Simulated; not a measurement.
Problem. Charge is removed step by step from the 4s1/2 level of Ga2+, starting from [Ar] 3d10 4s1. Method: Dirac Kohn-Sham, PBE, spin-unpolarised, spherical densities, finite nucleus; Fermi nuclear charge, rms radius 3.9973 fm; computed with a radial shooting solver on a logarithmic mesh with Libxc functionals. At the starting occupation the eigenvalue is -26.067 eV. Estimate the energy to remove one whole electron from this level, the eigenvalue at the end, and how far E(n) bends from a straight line.

Solution. Delta-SCF 31.271 eV; final eigenvalue -36.571 eV; the deviation from the straight line is -1.317 eV at 0.5 electron removed, the largest on the grid computed. Slater's transition state (half an electron removed) gives 31.242 eV. Integrating minus the eigenvalue over the occupation (Janak's theorem) gives 31.271 eV. The mean slope of the eigenvalue, de/dn, is 10.5 eV per electron. Ionisation energy of Ga2+ in the NIST Atomic Spectra Database: 30.726 eV (measured).

Beside tabulated values, note that spin-unpolarised runs miss the spin-polarisation part of the exchange energy of open shells.

Cost: 11 timed runs behind this took 0.08 to 0.09 s of wall time each (median 0.08 s), on one thread (processor not recorded).
